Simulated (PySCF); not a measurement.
Compound: C₅H₁₀F₂Si.
SMILES: `FC(F)[C@H]1CC[SiH2]C1`

The closed-shell ground state was solved at several levels (PySCF, density fitting, gas phase, non-relativistic). The structure is a single GFN2-xTB conformer in the gas phase; no vibrational or solvent corrections.

| level | basis functions | total energy (Eh) | HOMO (eV) | LUMO (eV) | gap (eV) | dipole (D) |
| --- | --- | --- | --- | --- | --- | --- |
| PBE0/pcSseg-1 | 193 | -685.1439 | -8.51 | 0.74 | 9.25 | 2.17 |
| CAM-B3LYP/def2-SVPD | 250 | -685.2256 | -9.86 | 1.11 | 10.97 | 2.37 |

(1) Estimate the row for PBE0/def2-SVPD, a basis of 250 functions; the other rows only guide the guess.

(2) Over all these levels, which gives the widest orbital gap and which the narrowest?

(3) How far do the dipole and the HOMO energy spread over the levels?

## Answers

(1) Total energy -684.8373 Eh, HOMO -8.49 eV, LUMO 0.41 eV, gap 8.90 eV, dipole 2.24 D.

(2) CAM-B3LYP/def2-SVPD (range-separated hybrid) has the widest, 10.97 eV, and PBE0/def2-SVPD (global hybrid, 25 % exact exchange) the narrowest, 8.90 eV. The two share the basis. From the narrowest to the widest the HOMO moves by -1.37 eV and the LUMO by +0.70 eV.

(3) The dipole runs from 2.17 to 2.37 D (mean 2.26 D) and the HOMO from -9.86 to -8.49 eV.

Wall times with 18 atoms in the input: PBE0/pcSseg-1 NMR shielding, 92 s on one thread (processor not recorded); TDDFT CAM-B3LYP/def2-SVPD, 2.2 min on one thread of Arm Neoverse N1; TDDFT PBE0/def2-SVPD, 2.2 min on one thread (processor not recorded). This isn't a like-for-like benchmark. Some hosts were shared with other jobs, which can slow a run.
